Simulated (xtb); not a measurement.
I$_{3}$In (SMILES [I][In]([I])[I]), singlet, at a GFN2-xTB geometry (such geometries of metal compounds can be far from the true shape), atoms displaced at random by about 0.05 Å a coordinate.

Input for xtb:
```
$ xtb mol.xyz --gfn 2 --opt --json

# file mol.xyz
4

In    -0.00089066    -0.03594332     0.01377929
I      2.42204719    -0.37916363    -0.76844479
I     -0.85385724    -1.21844380     2.24135780
I     -1.65489714     1.72265152    -1.30914298
```

### Question
What does this run give for the total energy at the end of the optimisation, HOMO-LUMO gap, dipole moment?

### Answer

| Quantity | Result |
|---|---|
| total energy at the end of the optimisation | -12.843779 Ha |
| HOMO-LUMO gap | 2.60 eV |
| dipole moment | 0.00 D |
